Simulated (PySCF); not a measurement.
Static polarisabilities and like-pair C6 coefficients by linear response at CAM-B3LYP/def2-SVPD (PySCF, frozen core in the response, non-relativistic, gas phase), PBE0-D3(BJ)/def2-SVP geometries, one conformer each; atomic units unless stated. Spin–orbit coupling is left out although an atom past zinc is present.

```
label                   species     α    C6
    P      `C([SiH3])/C(C)=C/C`  91.4  3163
    Q  `FC(F)[SiH2]C#[C][GeH3]`  96.5  3268
    R            `C=CCCC[SiH3]`  92.0  3210
    S                 `CCCNCCC`  86.1  3268
    T     `CC(C)[C@H]1C[SiH2]1`  88.9  3065
    U   `CC#CC[C@H](F)C(F)(F)F`  75.0  2614
```

Task: Estimate the unlike-pair coefficients by the rule C6(AB) = 2·C6(AA)·C6(BB) / [C6(AA)·αB/αA + C6(BB)·αA/αB], and compare with the geometric mean, for PR, PS, PU, QT, QU, RS, ST and SU.

Result: 
```tsv
pair	combination rule	geometric mean	ratio
PR	3186	3186	1.000
PS	3205	3215	0.997
PU	2860	2875	0.995
QT	3161	3164	0.999
QU	2894	2923	0.990
RS	3229	3238	0.997
ST	3158	3164	0.998
SU	2922	2923	1.000
```

The rule is exact for one-pole polarisabilities and never exceeds the geometric mean; the two meet where both partners have the same effective excitation energy. These unlike-pair values are estimates, not computed integrals.

Cost: 6 timed runs behind this (TDDFT CAM-B3LYP/def2-SVPD; inputs of 13 to 22 atoms) took 83 s to 3.4 min of wall time each (median 1.9 min), on one thread of various Intel Xeon processors (where recorded). Some hosts were shared with other jobs, which can slow a run.
